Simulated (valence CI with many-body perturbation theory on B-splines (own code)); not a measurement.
# Fl¹⁰¹⁺: calculated level list

Method: relativistic CI+MBPT: three valence electrons over a frozen Dirac-Fock core [Ne], radial functions for each j: 11 s, 11 p, 10 d, 8 f, 5 g, 2 h, with the one-electron correlation potential Σ1 (screened to all orders), the two-electron term Σ2, the three-electron term Σ3, Breit, model QED; selected single and double excitations, second order for the rest, scaled by the run's own slope (own B-spline code, finite nucleus).

The last digits are not significant, and no measured levels were compared; by estimate large intervals hold to a few tenths of a per cent, small ones and those within an open d or f shell to about a per cent. The start configuration was taken from a lighter ion of the sequence.

Levels 46 to 90 of 167, with energies above the lowest level, (3s^2 3p1/2) J=1/2. "Leading %" is the weight of the configuration and term that name the level; weights of strongly mixed levels are sums over their largest components and can fall short, so below about 35 % the name and the second component can differ from the true leading terms, or belong to a minority configuration. In the jj column 3d3/2^4 stands for four electrons in 3d with j = 3/2.

| No. | Configuration | Term | J | E (Ry) | Leading % | Second component | g | Leading jj |
| --- | --- | --- | --- | --- | --- | --- | --- | --- |
| 46 | 3s.3p.3d | 4D° | 7/2 | 587.41 | 52 | 37 % 3s.3p.3d 2F° | 1.265 | 3s 3p3/2 3d5/2 (100 %) |
| 47 | 3s.3p.3d | 2D° | 3/2 | 588.20 | 45 | 33 % 3s.3p.3d 2P° | 1.110 | 3s 3p3/2 3d5/2 (99 %) |
| 48 | 3s.3p.3d | 2F° | 7/2 | 590.11 | 70 | 16 % 3s.3p.3d 4D° | 1.169 | 3s 3p3/2 3d5/2 (100 %) |
| 49 | 3s.3p.3d | 2P° | 1/2 | 591.02 | 82 | 9 % 3s.3p.3d 4D° | 0.752 | 3s 3p3/2 3d5/2 (99 %) |
| 50 | 3p.3d2 | 4G° | 5/2 | 591.82 | 49 | 38 % 3p.3d2 2F° | 0.729 | 3p1/2 3d3/2^2 (99 %) |
| 51 | 3s.3p.3d | 2P° | 3/2 | 592.42 | 71 | 11 % 3s.3p.3d 4P° | 1.275 | 3s 3p3/2 3d5/2 (100 %) |
| 52 | 3s.3p.3d | 2D° | 5/2 | 592.65 | 60 | 22 % 3s.3p.3d 2F° | 1.099 | 3s 3p3/2 3d5/2 (98 %) |
| 53 | 3p.3d2 | 2P° | 1/2 | 597.97 | 51 | 35 % 3p.3d2 4D° | 0.609 | 3p1/2 3d3/2^2 (100 %) |
| 54 | 3p.3d2 | 2D° | 3/2 | 598.30 | 43 | 31 % 3p.3d2 4F° | 0.784 | 3p1/2 3d3/2^2 (100 %) |
| 55 | 3p2.3d | 4D | 7/2 | 610.21 | 48 | 27 % 3p2.3d 4F | 1.275 | 3p1/2 3p3/2 3d5/2 (94 %) |
| 56 | 3p2.3d | 2G | 9/2 | 610.61 | 55 | 28 % 3p2.3d 4F | 1.144 | 3p1/2 3p3/2 3d5/2 (83 %) |
| 57 | 3p2.3d | 2P | 3/2 | 611.62 | 50 | 19 % 3p2.3d 4P | 1.294 | 3p1/2 3p3/2 3d5/2 (91 %) |
| 58 | 3p2.3d | 2D | 5/2 | 611.85 | 47 | 15 % 3p2.3d 2F | 1.094 | 3p1/2 3p3/2 3d5/2 (83 %) |
| 59 | 3p2.3d | 2F | 7/2 | 612.91 | 34 | 30 % 3s.3d2 4F | 1.146 | 3p1/2 3p3/2 3d5/2 (58 %) |
| 60 | 3p2.3d | 4P | 5/2 | 613.68 | 45 | 28 % 3p2.3d 2F | 1.256 | 3p1/2 3p3/2 3d5/2 (92 %) |
| 61 | 3p2.3d | 2P | 1/2 | 614.77 | 39 | 31 % 3p2.3d 2S | 1.235 | 3p1/2 3p3/2 3d5/2 (75 %) |
| 62 | 3s.3d2 | 4F | 5/2 | 615.23 | 58 | 18 % 3s.3d2 4P | 1.110 | 3s 3d3/2 3d5/2 (96 %) |
| 63 | 3p2.3d | 2D | 3/2 | 615.50 | 51 | 16 % 3p2.3d 4D | 0.936 | 3p1/2 3p3/2 3d5/2 (86 %) |
| 64 | 3s.3d2 | 4F | 7/2 | 616.08 | 44 | 26 % 3s.3d2 2G | 1.085 | 3s 3d3/2 3d5/2 (70 %) |
| 65 | 3s.3d2 | 4P | 3/2 | 616.17 | 81 | 9 % 3s.3d2 2D | 1.492 | 3s 3d3/2 3d5/2 (100 %) |
| 66 | 3s.3d2 | 2G | 9/2 | 617.84 | 63 | 20 % 3s.3d2 4F | 1.132 | 3s 3d3/2 3d5/2 (83 %) |
| 67 | 3s.3d2 | 2G | 7/2 | 618.83 | 54 | 23 % 3s.3d2 2F | 0.984 | 3s 3d3/2 3d5/2 (81 %) |
| 68 | 3s.3d2 | 2F | 5/2 | 618.84 | 42 | 25 % 3s.3d2 4P | 1.111 | 3s 3d3/2 3d5/2 (78 %) |
| 69 | 3s.3d2 | 2P | 3/2 | 619.98 | 40 | 17 % 3s.3d2 2D | 1.082 | 3s 3d3/2 3d5/2 (77 %) |
| 70 | 3s.3d2 | 2P | 1/2 | 621.02 | 49 | 25 % 3s.3d2 4P | 1.262 | 3s 3d3/2 3d5/2 (75 %) |
| 71 | 3p.3d2 | 4G° | 7/2 | 637.03 | 52 | 17 % 3p.3d2 2G° | 0.983 | 3p1/2 3d3/2 3d5/2 (100 %) |
| 72 | 3p.3d2 | 2D° | 5/2 | 637.43 | 24 | 23 % 3p.3d2 4F° | 1.028 | 3p1/2 3d3/2 3d5/2 (100 %) |
| 73 | 3p.3d2 | 4D° | 3/2 | 638.29 | 41 | 18 % 3p.3d2 2D° | 1.120 | 3p1/2 3d3/2 3d5/2 (100 %) |
| 74 | 3p.3d2 | 2H° | 9/2 | 638.72 | 57 | 31 % 3p.3d2 2G° | 0.975 | 3p1/2 3d3/2 3d5/2 (100 %) |
| 75 | 3p.3d2 | 4P° | 1/2 | 638.80 | 50 | 28 % 3p.3d2 4D° | 1.755 | 3p1/2 3d3/2 3d5/2 (100 %) |
| 76 | 3p.3d2 | 2D° | 5/2 | 642.64 | 29 | 17 % 3p.3d2 4D° | 1.114 | 3p1/2 3d3/2 3d5/2 (100 %) |
| 77 | 3p.3d2 | 2F° | 7/2 | 643.25 | 51 | 29 % 3p.3d2 2G° | 1.069 | 3p1/2 3d3/2 3d5/2 (100 %) |
| 78 | 3p.3d2 | 2P° | 3/2 | 644.11 | 35 | 23 % 3p.3d2 4D° | 1.305 | 3p1/2 3d3/2 3d5/2 (100 %) |
| 79 | 3s.3d2 | 4F | 9/2 | 658.40 | 77 | 23 % 3s.3d2 2G | 1.246 | 3s 3d5/2^2 (100 %) |
| 80 | 3s.3d2 | 2D | 5/2 | 660.51 | 49 | 43 % 3s.3d2 4P | 1.315 | 3s 3d5/2^2 (100 %) |
| 81 | 3s.3d2 | 2F | 7/2 | 661.62 | 63 | 20 % 3s.3d2 2G | 1.077 | 3s 3d5/2^2 (99 %) |
| 82 | 3s.3d2 | 2D | 3/2 | 662.35 | 45 | 42 % 3s.3d2 2P | 1.032 | 3s 3d5/2^2 (99 %) |
| 83 | 3s.3d2 | 2S | 1/2 | 664.62 | 62 | 23 % 3s.3d2 4P | 1.908 | 3s 3d5/2^2 (99 %) |
| 84 | 3p.3d2 | 4D° | 7/2 | 683.62 | 42 | 27 % 3p.3d2 2F° | 1.223 | 3p1/2 3d5/2^2 (100 %) |
| 85 | 3p.3d2 | 2G° | 9/2 | 684.38 | 39 | 25 % 3p.3d2 4G° | 1.102 | 3p1/2 3d5/2^2 (100 %) |
| 86 | 3p.3d2 | 2P° | 3/2 | 685.21 | 30 | 24 % 3p.3d2 2D° | 1.284 | 3p1/2 3d5/2^2 (100 %) |
| 87 | 3p.3d2 | 2F° | 5/2 | 685.63 | 39 | 30 % 3p.3d2 2D° | 1.058 | 3p1/2 3d5/2^2 (100 %) |
| 88 | 3p.3d2 | 2P° | 1/2 | 688.83 | 70 | 22 % 3p.3d2 4D° | 0.610 | 3p1/2 3d5/2^2 (100 %) |
| 89 | 3s2.4s | 2S | 1/2 | 703.77 | 99 |  | 1.973 | 3s^2 4s (99 %) |
| 90 | 3s2.4p | 2P° | 1/2 | 714.33 | 99 |  | 0.645 | 3s^2 4p1/2 (99 %) |

Time and hardware: the calculation behind this took 77 s (wall time) on one thread of Arm Neoverse V1. The host was shared with other jobs, which can slow a run.
